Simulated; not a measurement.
Basis sets compared for Cu(IH)(CF3) (C4H4CuF3N2). Charge 0, multiplicity 1. Geometry PBE-D4/def2-SVP. The program on 4 threads of Arm Neoverse V1 on a shared host; times are rough, and most runs start from earlier orbitals.

```xyz
14

Cu    0.800    1.155   -0.448
C    -0.225   -0.321    0.129
N    -1.585   -0.452    0.186
C    -1.990   -1.687    0.665
C    -0.837   -2.383    0.929
N     0.204   -1.532    0.595
H    -2.213    0.300   -0.102
H    -3.040   -1.971    0.779
H    -0.685   -3.394    1.318
H     1.195   -1.759    0.678
C     1.863    2.681   -1.051
F     2.074    3.644   -0.082
F     1.307    3.373   -2.110
F     3.132    2.346   -1.486
```

The 6-31G sets use Cartesian d functions.

Binding counts from free atoms (Cu doublet, C triplet, N quartet, H doublet, F doublet) in the same basis, without a counterpoise term.

```csv
level,functions,energy (Eh),HOMO (eV),LUMO (eV),binding per atom (eV),wall time
HF/STO-3G,67,-2173.7805,-3.31,3.35,–,1.4 s
HF/6-31G,118,-2199.4550,-9.09,2.29,2.59,1.3 s
PBE-D4/def2-SVP,177,-2202.9181,-4.41,-1.58,4.65,3.1 s
PBE-D4/def2-TZVP,348,-2203.8305,-4.84,-1.83,4.53,6.5 s
BLYP-D4/def2-TZVP,348,-2204.6717,-4.78,-1.71,4.36,7 s
PBE0-D4/def2-SVP,177,-2202.9195,-5.74,-0.69,4.43,4.2 s
PBE0-D4/def2-TZVP (with forces),348,-2203.8179,-6.07,-0.89,4.34,21 s
```

Question: Estimate the rows for PBE-D4/def2-TZVPD, BLYP-D4/def2-TZVPD, PBE0-D4/def2-TZVPD.

Answer: 
```json
{"level": "PBE-D4/def2-TZVPD", "functions": "426", "energy (Eh)": "-2203.8359", "HOMO (eV)": "-4.92", "LUMO (eV)": "-1.94", "binding per atom (eV)": "4.53", "wall time": "12 s"}
{"level": "BLYP-D4/def2-TZVPD", "functions": "426", "energy (Eh)": "-2204.6773", "HOMO (eV)": "-4.87", "LUMO (eV)": "-1.83", "binding per atom (eV)": "4.36", "wall time": "12 s"}
{"level": "PBE0-D4/def2-TZVPD", "functions": "426", "energy (Eh)": "-2203.8222", "HOMO (eV)": "-6.14", "LUMO (eV)": "-1.03", "binding per atom (eV)": "4.34", "wall time": "22 s"}
```
